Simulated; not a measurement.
Reactions of `BO[SiH](S)Cl`.

Computed with an electronic-structure code on PBE0-D4/def2-TZVP structures; ΔE is electronic, products minus reactants. CBS: MP2 limit from def2 TZ/QZ plus the TZ coupled-cluster correction, frozen cores. This one scheme is used for every species, atoms too. Open shells (•) are unrestricted, without spin–orbit coupling. Spin–orbit coupling would lower the free atoms: a little for B, Cl, O, S, Si. One conformer a species, not always the lowest.

Order these by ΔE at CCSD(T)/CBS, lowest first. (Best estimate.)
A. `BO[SiH](S)Cl` + CH₃OH → `OC[SiH](S)Cl` + `BO`
B. `BO[SiH](S)Cl` → `BO` + `S[Si]Cl`
C. `BO[SiH](S)Cl` → `[SiH3]OB(S)Cl`
D. `BO[SiH](S)Cl` + CH₃NH₂ → `CN[SiH](S)Cl` + `BO`
E. `BO[SiH](S)Cl` + propane → `S[SiH2]Cl` + `BOC(C)C`
F. `BO[SiH](S)Cl` → B• + Cl• + 4 H• + O• + S• + Si•
G. `BO[SiH](S)Cl` + SiH₄ → `BO[SiH]([SiH3])Cl` + H₂S

C (+2.1 kcal/mol), D (+5.1 kcal/mol), G (+16.4 kcal/mol), A (+24.1 kcal/mol), E (+37.1 kcal/mol), B (+54.4 kcal/mol), F (+767.8 kcal/mol).

Largest T1 diagnostic: 0.014, for `S[Si]Cl`.

Wall-clock times of runs on species here (3 to 14 atoms): PBE0-D4/def2-TZVP relaxation (14 runs), 0.6 to 59 s each; PBE0-D4/def2-TZVP vibrational analysis (10 runs), 2.9 s to 2.8 min each. They ran on 2 to 4 threads of AMD EPYC 9R45 or Arm Neoverse V1 (where recorded). Some hosts were shared, and the program was a development build.
